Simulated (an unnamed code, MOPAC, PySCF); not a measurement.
Mo2(HCO2)4, neutral singlet in the gas phase. The multiplicity was assumed; other spin states weren't computed. In the def2 sets core potentials replace the inner electrons of Mo.

Cartesian coordinates (Å):
```xyz
18

Mo     0.0004    -0.0019     1.0404
Mo    -0.0008     0.0015    -1.0405
O      2.0855    -0.0040     1.1124
O      2.0843    -0.0003    -1.1147
C      2.6947    -0.0026    -0.0015
H      3.7995    -0.0031    -0.0021
O      0.0027     2.0830     1.1171
O      0.0014     2.0867    -1.1101
C      0.0028     2.6946     0.0045
H      0.0039     3.7994     0.0063
O     -2.0846     0.0004     1.1147
O     -2.0859     0.0041    -1.1124
C     -2.6950     0.0030     0.0015
H     -3.7998     0.0045     0.0021
O     -0.0014    -2.0871     1.1101
O     -0.0027    -2.0834    -1.1171
C     -0.0023    -2.6950    -0.0045
H     -0.0025    -3.7998    -0.0063
```
Charge 0, spin multiplicity 1.

All levels are single points at this geometry (r2SCAN-D4/def2-SVP); Pople sets use spherical d functions. Orbital energies aren't observables, and empty levels follow the basis.

B3LYP-D3(BJ)/def2-TZVP in the unnamed code gives HOMO (eV) = -5.41.

Question: Estimate the HOMO (eV) from each of these levels: r2SCAN-D4/def2-TZVP in the unnamed code; B3LYP/6-31G* (LANL2DZ on Mo) in PySCF; PBE/6-31G* (LANL2DZ on Mo) in PySCF; HF/6-31G* (LANL2DZ on Mo) in PySCF; AM1 in MOPAC.

Answer: 
```json
[
 {"level": "r2SCAN-D4/def2-TZVP in the unnamed code", "HOMO (eV)": "-4.80"},
 {"level": "B3LYP/6-31G* (LANL2DZ on Mo) in PySCF", "HOMO (eV)": "-5.55"},
 {"level": "PBE/6-31G* (LANL2DZ on Mo) in PySCF", "HOMO (eV)": "-4.93"},
 {"level": "HF/6-31G* (LANL2DZ on Mo) in PySCF", "HOMO (eV)": "-6.94"},
 {"level": "AM1 in MOPAC", "HOMO (eV)": "-7.41"}
]
```
